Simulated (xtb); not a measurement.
xtb input (GFN2-xTB):

```bash
xtb mol.xyz --gfn 2 --ohess tight --chrg 1 --uhf 0
```
mol.xyz:
```
12

C     -1.34952395     0.33775899     0.00039146
C     -0.71553159    -1.03667336     0.03437754
C      0.59875902    -1.11865011     0.07765495
C      1.37509664     0.16047880     0.13605300
S      0.04897562     1.51114071     0.09284952
H     -1.91295911     0.50129248    -0.93679210
H     -2.02602534     0.46649581     0.83196705
H     -1.31928457    -1.94160398    -0.02323480
H      1.17238072    -2.08421731     0.11000492
H      1.93571467     0.28511934     1.10928564
H      2.00884596     0.27815585    -0.71237788
H      0.14337679     2.60619855    -0.74208307
```

Output:

```
           -------------------------------------------------
          |                Calculation Setup                |
           -------------------------------------------------

           -------------------------------------------------
          |                 G F N 2 - x T B                 |
           -------------------------------------------------

        Reference                      10.1021/acs.jctc.8b01176
      * Hamiltonian:
        H0-scaling (s, p, d)           1.850000    2.230000    2.230000
        zeta-weighting                 0.500000
      * Dispersion:
        s8                             2.700000
        a1                             0.520000
        a2                             5.000000
        s9                             5.000000
      * Repulsion:
        kExp                           1.500000    1.000000
        rExp                           1.000000
      * Coulomb:
        alpha                          2.000000
        third order                    shell-resolved
        anisotropic                    true
        a3                             3.000000
        a5                             4.000000
        cn-shift                       1.200000
        cn-exp                         4.000000
        max-rad                        5.000000

          ...................................................
          :                      SETUP                      :
          :.................................................:
          :  # basis functions                  33          :
          :  # atomic orbitals                  32          :
          :  # shells                           18          :
          :  # electrons                        28          :
          :  max. iterations                   250          :
          :  Hamiltonian                  GFN2-xTB          :
          :  restarted?                      false          :
          :  GBSA solvation                  false          :
          :  PC potential                    false          :
          :  electronic temp.          300.0000000     K    :
          :  accuracy                    1.0000000          :
          :  -> integral cutoff          0.2500000E+02      :
          :  -> integral neglect         0.1000000E-07      :
          :  -> SCF convergence          0.1000000E-05 Eh   :
          :  -> wf. convergence          0.1000000E-03 e    :
          :  Broyden damping             0.4000000          :
          :  net charge                          1          :
          :  unpaired electrons                  0          :
          ...................................................

 iter      E             dE          RMSdq      gap      omega  full diag
   1    -15.0518796 -0.150519E+02  0.457E+00    4.72       0.0  T
   2    -15.0614958 -0.961617E-02  0.264E+00    4.28       1.0  T
   3    -15.0625590 -0.106325E-02  0.742E-01    4.04       1.0  T
   4    -15.0625360  0.229794E-04  0.209E-01    4.06       1.0  T
   5    -15.0627837 -0.247673E-03  0.918E-02    4.09       1.0  T
   6    -15.0628359 -0.522027E-04  0.417E-02    4.09       1.0  T
[...]
     3   6 C        9   1 H                                       1.0762546
     4   6 C       10   1 H                                       1.0925994
     4   6 C       11   1 H                                       1.0888668
     5  16 S       12   1 H                                       1.3545480

 * 4 distinct bonds (by element types)

   Z      Z             #   av. dist./Å        max./Å        min./Å
   1 H    6 C           6     1.0858873     1.0926097     1.0761516
   6 C    6 C           1     1.3191084     1.3191084     1.3191084
   1 H   16 S           1     1.3545480     1.3545480     1.3545480
   6 C   16 S           2     1.8393934     1.8394870     1.8392997

           -------------------------------------------------
          |               Frequency Printout                |
           -------------------------------------------------
 projected vibrational frequencies (cm⁻¹)
eigval :       -0.00    -0.00    -0.00     0.00     0.00     0.00
eigval :      144.92   361.98   467.61   614.61   660.18   712.27
eigval :      736.61   754.90   815.62   869.76   928.06   938.66
eigval :      991.23   992.07  1060.35  1071.14  1096.10  1197.45
eigval :     1204.25  1246.03  1402.85  1403.15  1706.04  2273.96
eigval :     2981.97  2982.06  3017.17  3018.11  3123.79  3137.88
 reduced masses (amu)
   1: 15.00   2: 16.89   3: 10.99   4: 18.87   5:  9.69   6: 26.51   7:  9.49   8:  7.41
   9: 18.59  10: 17.31  11: 11.96  12:  5.08  13:  2.72  14:  7.42  15:  6.26  16:  2.92
  17:  5.22  18:  5.83  19:  8.50  20:  6.13  21:  1.87  22:  2.47  23:  1.32  24:  3.52
  25:  4.80  26:  6.54  27:  1.93  28:  1.90  29: 11.56  30:  1.98  31:  1.85  32:  1.85
  33:  1.69  34:  1.66  35:  1.80  36:  1.96
 IR intensities (km·mol⁻¹)
   1:  8.45   2: 10.07   3:  3.31   4:  3.90   5:  1.86   6:  7.71   7:  4.14   8:  0.11
   9:  5.36  10:  3.28  11: 10.44  12:  3.29  13: 57.92  14:  3.07  15:  1.04  16:  0.00
  17:  0.02  18:  2.45  19:  0.06  20: 22.50  21:  2.12  22:  0.65  23:  0.09  24:  0.16
  25:  1.24  26:  0.01  27: 14.08  28: 27.86  29:  8.80  30: 75.42  31:  2.77  32:  2.86
  33:  1.49  34:  6.83  35: 10.98  36:  8.35
 Raman intensities (Ä⁴*amu⁻¹)
   1:  0.00   2:  0.00   3:  0.00   4:  0.00   5:  0.00   6:  0.00   7:  0.00   8:  0.00
Molecule has the following symmetry elements: (sigma)
It seems to be the Cs point group
   9:  0.00  10:  0.00  11:  0.00  12:  0.00  13:  0.00  14:  0.00  15:  0.00  16:  0.00
  17:  0.00  18:  0.00  19:  0.00  20:  0.00  21:  0.00  22:  0.00  23:  0.00  24:  0.00
  25:  0.00  26:  0.00  27:  0.00  28:  0.00  29:  0.00  30:  0.00  31:  0.00  32:  0.00
  33:  0.00  34:  0.00  35:  0.00  36:  0.00
 output can be read by thermo (or use thermo option).
 writing <g98.out> molden fake output.
 recommended (thermochemical) frequency scaling factor: 1.0
           -------------------------------------------------
          |             Thermodynamic Functions             |
           -------------------------------------------------

cs  symmetry found (for desy threshold:  0.10E+00) used in thermo

          ...................................................
          :                      SETUP                      :
          :.................................................:
          :  # frequencies                          30      :
          :  # imaginary freq.                       0      :
          :  linear?                             false      :
          :  only rotor calc.                    false      :
          :  symmetry                               cs      :
          :  rotational number                       1      :
          :  scaling factor                  1.0000000      :
          :  rotor cutoff                   50.0000000 cm⁻¹ :
          :  imag. cutoff                  -20.0000000 cm⁻¹ :
          :.................................................:

    mode    ω/cm⁻¹     T·S(HO)/kcal·mol⁻¹    T·S(FR)/kcal·mol⁻¹   T·S(vib)
   ------------------------------------------------------------------------
       1    144.92    -0.81631 ( 98.60%)    -0.74102 (  1.40%)    -0.81525
   ------------------------------------------------------------------------

   temp. (K)  partition function   enthalpy   heat capacity  entropy
                                   cal/mol     cal/K/mol   cal/K/mol   J/K/mol
 298.15  VIB   3.58                 1432.630     13.564      7.334
         ROT  0.933E+05              888.752      2.981     25.723
         INT  0.334E+06             2321.382     16.545     33.057
         TR   0.787E+27             1481.254      4.968     39.291
         TOT                        3802.6361    21.5135    72.3475   302.7020

       T/K    H(0)-H(T)+PV         H(T)/Eh          T*S/Eh         G(T)/Eh
   ------------------------------------------------------------------------
    298.15    0.605989E-02    0.101540E+00    0.343746E-01    0.671651E-01
   ------------------------------------------------------------------------

         :::::::::::::::::::::::::::::::::::::::::::::::::::::
         ::                  THERMODYNAMIC                  ::
         :::::::::::::::::::::::::::::::::::::::::::::::::::::
         :: total free energy         -14.833487988883 Eh   ::
         ::.................................................::
         :: total energy              -14.900653045345 Eh   ::
         :: zero point energy           0.095479805659 Eh   ::
         :: G(RRHO) w/o ZPVE           -0.028314749198 Eh   ::
         :: G(RRHO) contrib.            0.067165056462 Eh   ::
         :::::::::::::::::::::::::::::::::::::::::::::::::::::

optimized geometry written to: xtbopt.xyz

           -------------------------------------------------
          | TOTAL ENERGY              -14.900653045345 Eh   |
          | TOTAL ENTHALPY            -14.799113353271 Eh   |
          | TOTAL FREE ENERGY         -14.833487988883 Eh   |
          | GRADIENT NORM               0.000278025792 Eh/α |
          | HOMO-LUMO GAP               4.211220734940 eV   |
           -------------------------------------------------

------------------------------------------------------------------------
------------------------------------------------------------------------
 total:
 SCF:
Note: The following floating-point exceptions are signalling: IEEE_UNDERFLOW_FLAG IEEE_DENORMAL
normal termination of xtb
 ANC optimizer:
 analytical hessian:
```

It need not be the lowest isomer of its formula.
